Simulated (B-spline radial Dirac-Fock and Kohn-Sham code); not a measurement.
Kohn-Sham estimates against Dirac-Fock for the levels of Pu⁷⁵⁺

System: Pu⁷⁵⁺ in the configuration [Ar] 3d1.

The density-functional columns are spherical, spin-unpolarised Dirac-Kohn-Sham results without Breit or QED terms: −ε is minus the orbital energy of the initial state and ΔSCF the difference of two total energies. The reference in the last column comes from multi-electron Dirac-Fock with separately optimised hole states, Breit and Lamb-shift corrections added in first order. All numbers are from a B-spline atomic structure program, in eV; a selection of levels is shown. For the 1s level of heavy atoms much of the gap between ΔSCF and the reference is the Breit and QED part, -796.7 eV here; for other levels the error of the functional can be larger.

```tsv
level	LDA −ε	LDA ΔSCF	Dirac-Fock
K	128270.4	129131.6	128333.7
L1	29246.5	29455.8	29456.7
L2	28537.0	28798.4	28669.9
L3	24220.8	24431.9	24392.6
M1	11403.6	11489.7	11507.8
M2	11128.2	11220.9	11185.3
M3	9986.9	10069.2	10055.8
M4,5	9475.3	9570.2	9563.5
```

Values without a named source are computed, but for edge energies of neutral atoms, which are taken from tables.
